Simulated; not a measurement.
Reactions of CH₃BClNOS, SMILES `NB(Cl)OC=S`.

Gas-phase electronic energies from the program, PBE0-D4/def2-TZVP geometries. CBS: MP2 limit from def2 TZ/QZ plus the TZ coupled-cluster correction, frozen cores. This one scheme is used for every species. One conformer a species, not always the lowest.

Task: Order these by ΔE at CCSD(T)/CBS, lowest first. (An estimate is asked.)
A. `NB(Cl)OC=S` + `O[SiH2]O` → `NB(O)Cl` + `O[SiH2]OC=S`
B. `NB(Cl)OC=S` + `F[CH2][AlH2]` → `NB(Cl)CF` + `[AlH2][O]C=S`
C. `NB(Cl)OC=S` + `O=CCO` → `NB(Cl)CO` + `O=COC=S`
D. `NB(Cl)OC=S` + `C=C([SiH3])S` → `NB(S)Cl` + `C=C([SiH3])OC=S`
E. `NB(Cl)OC=S` + `C#CC` → `NBCl` + `CC#COC=S`
F. `NB(Cl)OC=S` + `FCS` → `NB(F)Cl` + `S=COCS`
G. `NB(Cl)OC=S` + CH₃OH → `COC=S` + `NB(O)Cl`

Result: B (-0.57 eV), F (-0.41 eV), G (-0.32 eV), A (-0.06 eV), D (+0.78 eV), C (+0.95 eV), E (+2.21 eV).

Largest T1 diagnostic: 0.018, for `O=COC=S`.

Wall times of runs on species here: PBE0-D4/def2-TZVP vibrational analysis (17 runs), 21 s to 2.9 min each. They ran on 2 to 4 threads of various AMD EPYC, Arm Neoverse and Intel Xeon processors (where recorded). Some shared hosts; development build.
